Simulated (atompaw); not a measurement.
**Co (Z = 27): PAW (atompaw) pseudisation with LDA (PW92), non-relativistic reference atom.**

Input for atompaw 4.2.0.5:

```
Co 27
LDA-PW loggrid 1500 logderivrange -10 5 376
4 4 3 0 0 0
4 0 1
4 1 0
3 2 7
0 0 0
c
c
v
v
c
v
v
v
2
1.65 1.60 1.65 1.45
n
n
y
0.15
n
custom rrkj vanderbiltortho sinc
3 1 vpsmatchnc
0.85
1.20
1.25
1.65
1.65
1.65
PWSCFOUT
UPFDX 0.0125d0 UPFXMIN -7.d0 UPFZMESH 27.d0
END
```

Command:

```bash
atompaw < Co.input > Co.log
```

Resulting log (summary file):

```
Completed calculations for Co (AE)

 Exchange-correlation type: LDA, Perdew-Wang correlation

 Radial integration grid is logarithmic
 r0 =   3.0804019E-04 h =   8.3170852E-03   n =      1500 rmax =   8.0000000E+01

 Non-relativistic calculation

 AEatom converged in  35 iterations
   nz     =  27.00
   delta  =       3.272996663921E-18

 All Electron Orbital energies:
  n  l      occupancy      energy
  1  0      2.0000000E+00 -5.5188655E+02
  2  0      2.0000000E+00 -6.5399131E+01
  3  0      2.0000000E+00 -7.9528516E+00
  4  0      1.0000000E+00 -9.4611251E-01
  2  1      6.0000000E+00 -5.6945033E+01
  3  1      6.0000000E+00 -5.4263043E+00
  4  1      0.0000000E+00 -5.6295831E-01
  3  2      7.0000000E+00 -1.2884353E+00

 Total energy
   Total                    :    -2759.48971210697528

 ---
 Completed calculations for Co (SC)

 Exchange-correlation type: LDA, Perdew-Wang correlation

 Radial integration grid is logarithmic
 r0 =   3.0804019E-04 h =   8.3170852E-03   n =      1500 rmax =   8.0000000E+01

 Non-relativistic calculation

 SCatom converged in   1 iterations
   nz     =  27.00
   delta  =       2.738032031772E-18

 Valence Electron Orbital energies:
  n  l      occupancy      energy
   3  0      2.0000000E+00 -7.9528516E+00
   4  0      1.0000000E+00 -9.4611251E-01
   3  1      6.0000000E+00 -5.4263043E+00
   4  1      0.0000000E+00 -5.6295831E-01
   3  2      7.0000000E+00 -1.2884353E+00

 Total energy
   Total                    :    -2759.48971210803666
   Valence                  :     -368.93488834669029

 PAW parameters:
       lmax =            2
         rc =    1.6587811399915384
        irc =         1034
   rc_shape =    1.6044940235476037
    rc_vloc =    1.6587811399915384
    rc_core =    1.4520600666345942
   Vloc: VPS match (norm-conservation) with l= 3;e=   1.0000E+00
   Projector type: RRKJ pseudization + Vanderbilt ortho.
   Sinc^2 compensation charge shape zeroed at   1.6045E+00

 Number of basis functions     6
 No.   n  nodes  l      Energy         Cp coeff         Occ
  1    3    2    0   -0.7952852E+01 -0.2898059E+01  0.2000000E+01
  2    4    3    0   -0.9461125E+00 -0.1407312E+02  0.1000000E+01
  3    3    1    1   -0.5426304E+01  0.2641481E+01  0.6000000E+01
  4    4    2    1   -0.5629583E+00  0.3494737E+01  0.0000000E+00
  5    3    0    2   -0.1288435E+01 -0.1791510E+01  0.7000000E+01
  6  999    1    2    0.1500000E+00 -0.8075376E-01  0.0000000E+00

 Eigenvalues of overlap operator (in the basis of projectors):
    1        1.33394943E-01
    2        1.91810721E-01
    3        8.09184310E-01
    4        3.47280695E+01
    5        5.58814304E+01
    6        3.89105342E+05

 Orbital leakage outside PAW augmentation regions
   orb  is_core?  %out_of_sphere
   1 0    T           0.00
   2 0    T           0.00
   3 0    F           1.07
   4 0    F          86.91
   2 1    T           0.00
   3 1    F           2.22
   4 1    F          94.20
   3 2    F          13.50

 Summary of PAW energies
   Total valence energy     :   -368.93488936380885
   Smooth energy            :      8.80939531392572
   One center               :   -377.74428467773458
   Smooth kinetic           :     71.13928408007180
   Vloc energy              :    -54.37160727862766
   Smooth exch-corr         :    -17.96594006945127
   One-center xc            :    -94.54554950451673
```

The run took about 0.81 s on one core of a shared server CPU.
